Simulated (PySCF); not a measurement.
Match the calculated data to a structure.

All candidates are C5H8ClFO.

| technique | computed result |
| --- | --- |
| UV, first state | lowest singlet excitation: 5.10 eV (243 nm, f = 0.001) [TDDFT CAM-B3LYP/def2-SVPD] |
| UV, strongest line | among the 8 lowest singlet transitions: S4 at 7.73 eV (160 nm, f = 0.048) [TDDFT CAM-B3LYP/def2-SVPD] |
| Dipole | 3.31 D [CAM-B3LYP/def2-SVPD] |
| Triplet | lowest triplet excitation (Tamm–Dancoff): 4.57 eV [TDA CAM-B3LYP/def2-SVPD] |
| Polarisability | 76.6 au [CAM-B3LYP/def2-SVPD] |
| 1H NMR | chemical shifts (computed TMS as zero) by class: 2.17 (1 H), 1.86 (1 H), 1.78 (3 H), 1.14 (3 H) ppm [GIAO PBE0/pcSseg-1] |
| Rotational structure | rotational constants A, B, C: 2.036, 1.402, 1.291 GHz [GFN2-xTB] |
| 13C NMR | chemical shifts (computed TMS as zero) by class: 183.5 (1 C), 103.1 (1 C), 36.8 (1 C), 27.8 (1 C), 9.9 (1 C) ppm [GIAO PBE0/pcSseg-1] |
| NMR, other nuclei | isotropic shieldings of nuclei other than C and H, by class: -264 (1 O), 358 (1 F), 528 (1 Cl) ppm [GIAO PBE0/pcSseg-1] |

The electronic properties come from PySCF, for the isolated species, density fitting. Levels stand in brackets. The structure is a single GFN2-xTB conformer in the gas phase; no vibrational or solvent corrections. Each NMR value is the plain mean over a class of atoms that symmetry, rotation or inversion makes alike.

Question: Which candidate is it?
A. `CC(C)(CF)C(=O)Cl`
B. `FCO[C@@H]1CC[C@@H]1Cl`
C. `CC[C@](C)(F)C(=O)Cl`

Answer: C. It is `CC[C@](C)(F)C(=O)Cl`. Numbering: `[CH3:1][CH2:2][C@:3]([CH3:4])([F:5])[C:6](=[O:7])[Cl:8]`. Its formula, C5H8ClFO, gives 1 degree of unsaturation: 0 rings and 1 π bond in the structure found. 5 carbons fall into 5 classes; from least to most shielded: acyl halide carbon [C6] (183.5 ppm), sp3 C–F carbon [C3] (103.1 ppm), chain CH2 carbon [C2] (36.8 ppm), methyl carbon [C4] (27.8 ppm), methyl carbon [C1] (9.9 ppm). Hydrogen classes from least to most shielded: 1 H on a chain CH2 carbon, C2 (2.17 ppm), 1 H on a chain CH2 carbon, C2 (1.86 ppm), 3 H on a methyl carbon, C4 (1.78 ppm), 3 H on a methyl carbon, C1 (1.14 ppm, a mean of values up to 0.5 ppm apart in this geometry). The other shieldings belong to: -264 ppm, carbonyl oxygen [O7]; 358 ppm, alkyl fluorine [F5]; 528 ppm, chlorine bonded to C [Cl8]. The optimised geometry has point group C1 and is an asymmetric top.

The others, at the same levels:
- `CC(C)(CF)C(=O)Cl` fails: it has 4 carbon classes against 5; its computed 13C shifts are 190.3 (1 C), 89.8 (1 C), 54.3 (1 C), 24.5 (2 C) ppm, 1H shifts are 4.70 (2 H), 1.45 (6 H) ppm and strongest line among the 8 lowest singlet transitions is S5 at 7.97 eV (156 nm, f = 0.070) (against S4 at 7.73 eV).
- `FCO[C@@H]1CC[C@@H]1Cl` fails: its computed 13C shifts are 104.5 (1 C), 69.7 (1 C), 62.2 (1 C), 27.9 (1 C), 27.6 (1 C) ppm, 1H shifts are 5.63 (1 H), 5.49 (1 H), 4.68 (1 H), 4.45 (1 H), 2.57 (1 H), 2.37 (1 H), 2.37 (1 H), 2.06 (1 H) ppm and lowest singlet excitation is 7.20 eV (172 nm, f = 0.003) (against 5.10 eV).

Each candidate is one conformer, not necessarily the lowest. Dipoles, sizes and rotational constants follow the conformer. The torsions of the flexible species, by atom-mapped SMILES:
- `[CH3:1][CH2:2][C@:3]([CH3:4])([F:5])[C:6](=[O:7])[Cl:8]`: C1–C2–C3–C4 -178°, C2–C3–C6–O7 120°
- `[CH3:1][C:2]([CH3:3])([CH2:4][F:5])[C:6](=[O:7])[Cl:8]`: C1–C2–C4–F5 61°, C1–C2–C6–O7 119°
- `[F:1][CH2:2][O:3][C@@H:4]1[CH2:5][CH2:6][C@@H:7]1[Cl:8]`: F1–C2–O3–C4 69°, C2–O3–C4–C5 -179°

Wall time of the runs with 16 atoms in the input: PBE0/pcSseg-1 NMR shielding (3 runs), 27 s to 2.5 min each; TDDFT CAM-B3LYP/def2-SVPD (3 runs), 2.2 to 3.1 min each. They ran on one thread of various Arm Neoverse and Intel Xeon processors (where recorded). The times give a sense of scale, and aren't a controlled comparison. Some hosts were shared with other jobs.
